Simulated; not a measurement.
Tm II, 68 electrons, occupied as [Xe] 4f13 6s1. All-electron calculation, Dirac Kohn-Sham, B86b exchange with PBE correlation, spin-unpolarised, spherical densities, finite nucleus; open shells fill j = l - 1/2 first; Fermi nuclear charge, rms radius 5.2256 fm. Program: a radial shooting solver on a logarithmic mesh with Libxc functionals.

Spin-orbit splittings of the eigenvalues, e(l+1/2) - e(l-1/2), with zeta = 2 splitting/(2l+1) and mean radii in bohr:

| shell | occ. | splitting (eV) | zeta (eV) | <r> j=l-1/2 | <r> j=l+1/2 |
|---|---|---|---|---|---|
| 2p | 6 | 980.3 | 653.6 | 0.07007 | 0.07746 |
| 3p | 6 | 207.0 | 138.0 | 0.2103 | 0.2241 |
| 3d | 10 | 45.24 | 18.10 | 0.1973 | 0.2016 |
| 4p | 6 | 46.70 | 31.13 | 0.5062 | 0.5381 |
| 4d | 10 | 8.494 | 3.398 | 0.5652 | 0.5765 |
| 4f | 13 | 1.196 | 0.3417 | 0.7947 | 0.8171 |
| 5p | 6 | 5.711 | 3.807 | 1.392 | 1.507 |
| 5d | 0 | 0.2828 | 0.1131 | 2.743 | 2.843 |
| 6p | 0 | 0.4417 | 0.2945 | 4.504 | 4.789 |

Timing: the calculation behind this needed 0.15 s (wall time) on one thread (processor not recorded).
